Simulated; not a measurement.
Isolated molecules relaxed with PBE0-D4/def2-TZVP; ΔE leaves out vibrations. CCSD(T)/CBS is the MP2 limit (def2-TZVPP, def2-QZVPP) plus CCSD(T) − MP2 in def2-TZVPP, frozen cores. DFT in def2-TZVPP. HSE06 is defined as in plane-wave codes. def2 core potentials past Kr. For Se, Sn outer-core shells are correlated without core-valence functions, which leaves a few kJ/mol of doubt a bond. Scalar relativity is left out up to krypton. Each species was taken in one conformer, which may not be the lowest.

Consider the formal exchange of groups at the Se–Si bond: `C[Si](F)(Cl)[SeH]` + `[Cl][SnH3]` → `[Cl][SnH2][SeH]` + `C[SiH](F)Cl`.

| level | ΔE (kJ/mol) | difference from CCSD(T)/CBS |
| --- | --- | --- |
| r2SCAN-D4 | -15.0 | 5.9 |
| B2PLYP | -20.7 | 0.2 |
| PBE | -17.0 | 3.9 |
| r2SCANh | -15.9 | 5.0 |
| HSE06 | -17.1 | 3.8 |
| LC-ωPBE | -11.8 | 9.1 |
| MP2/def2-SVP | -22.0 | -1.1 |
| MP2/def2-TZVPP | -15.6 | 5.3 |
| CCSD/def2-TZVPP | -15.8 | 5.1 |
| CCSD/CBS(def2) | -22.1 | -1.2 |
| CCSD(T)/CBS | -20.9 | 0 |

Q: What do rigid-rotor, harmonic-oscillator terms from PBE0-D4/def2-TZVP frequencies (298.15 K, 1 bar) make of the CCSD(T)/CBS value? (Estimate.)

A: Computed: ΔZPE = +3.6 kJ/mol, ΔH = -17.6 kJ/mol, ΔS = 16 J/(mol·K), ΔG = -22.3 kJ/mol.

Largest T1 diagnostic among the species: 0.012.

Leaving LDA and LC-ωPBE aside and taking each functional with its dispersion term where it has one, the values, not all of them listed here, spread over 13.7 kJ/mol, from B2PLYP to B97M-V. LDA lies +8.6 kJ/mol from PBE without D4. The D4 term adds +5.5 kJ/mol with B3LYP and +2.9 kJ/mol with PBE0; it sums over pairs of atoms, weighted by their polarisabilities, and B3LYP, whose exchange is more repulsive, gets the larger term.

B3LYP here is the variant with VWN-RPA as its local correlation; programs differ in this.

CCSD(T)/CBS has its own doubt, a few kJ/mol and more with outer-core shells, so smaller differences from it don't rank the levels.

Wall times of runs on species here (5 to 9 atoms): PBE0-D4/def2-TZVPP single point (4 runs), 1.1 to 7.5 s each; CCSD(T)/def2-SVP single point (4 runs), 0.65 to 15 s each; B97M-V/def2-TZVPP single point (4 runs), 2.7 to 20 s each; MP2/def2-QZVPP single point (4 runs), 4.4 to 46 s each; CCSD(T)/def2-TZVPP single point (4 runs), 5.5 s to 7.1 min each; PBE0-D4/def2-TZVP vibrational analysis (4 runs), 15 s to 5.4 min each. They ran on 2 to 4 threads of Arm Neoverse N1 (where recorded). Some hosts were shared, and the program was a development build.
